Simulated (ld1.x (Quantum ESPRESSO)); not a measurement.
# Cm: TM pseudisation with PBE, fully relativistic reference atom.

Cm (Z = 96), norm-conserving Troullier–Martins (Kleinman–Bylander form), made with ld1.x (Quantum ESPRESSO) 7.5 (PBE, fully relativistic). Core [Xe] 4f14 5d10, reference 5f7 6s2 6p6 6d1 7s1 7p1. Waves: 6s (bound): rc 1.45 bohr; 6p (bound): rc 2.45 bohr; 5f (bound): rc 1.35 bohr; 6d (bound): rc 4.00 bohr. Local part: the d channel. Core correction: none.

Open shells are filled in proportion to 2j + 1 (rel_dist='average').

Occupied shells without a wave of their own: 7p, 7s. They enter only through the test configuration that unscreens the potential.

- Cutoffs needed: 140 Ry and 160 Ry (the cutoffs (Ry, on a coarse ladder) from which the occupation-weighted sum of valence levels, in a spherical-Bessel basis at the reference potential, stays within 10 and 1 mRy of its value at 400 Ry)
- Ghost test: no extra level below or beside the all-electron valence levels (s, p1/2, p3/2, f5/2, f7/2, d3/2, d5/2 tested) (spherical-Bessel basis up to 400 Ry, 20 bohr box)
- Configuration tests: 1 of 7 tests not solved or not reliable; not counted: 5f7 6s2 6p6 6d1 7s2 7p0 (pseudo-atom not self-consistent, printed error -2468 eV)

Run time: the run behind this took 7.8 s of wall time on one thread (processor not recorded).
